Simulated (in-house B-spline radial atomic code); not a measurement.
Ionising Pa XLVI (Pa45+) with different functionals

Computed with a B-spline radial code for spherical atoms: scalar-relativistic (spin-free X2C) Hamiltonian, Fermi nucleus of rms radius 5.69952 fm, spin-polarised at highest spin, spherical fractional occupations for the functionals. The ionisation energy is the difference of two self-consistent energies, [Kr] 4d10 → [Kr] 4d9, without Breit or QED terms; ε is the level of the shell that loses the electron (its least bound occupied spin orbital). There is no spin-orbit coupling in this Hamiltonian.

Hybrids are left out here: with spherical fractional occupations of an open shell their exact exchange keeps a self-interaction that integer-occupation calculations don't have.

```json
{"method": "RPBE", "rung": "GGA", "ΔSCF (eV)": "2504.7", "-ε(4d) (eV)": "2470.2"}
{"method": "OLYP", "rung": "GGA", "ΔSCF (eV)": "2508.4", "-ε(4d) (eV)": "2473.9"}
{"method": "PBE", "rung": "GGA", "ΔSCF (eV)": "2504.6", "-ε(4d) (eV)": "2470.2"}
{"method": "SCAN", "rung": "meta-GGA", "ΔSCF (eV)": "2507.0", "-ε(4d) (eV)": "2473.0"}
```

**Question.** How do they compare with the NIST value?

**Answer.** NIST lists 2483 eV ± 4 (tabulated theory, ground level to ground level). Errors run from +21.6 to +25.4 eV. The correlated functionals all miss on the same side by more than they spread, so the cause is common to them (spin-orbit coupling, Breit-QED terms, multiplet and fine-structure energies, or a listed next ion that isn't the cheapest removal here) and closeness doesn't rank the functionals.

Run times: 4 timed runs behind this took 0.16 to 0.26 s of wall time each, on one thread (processor not recorded).
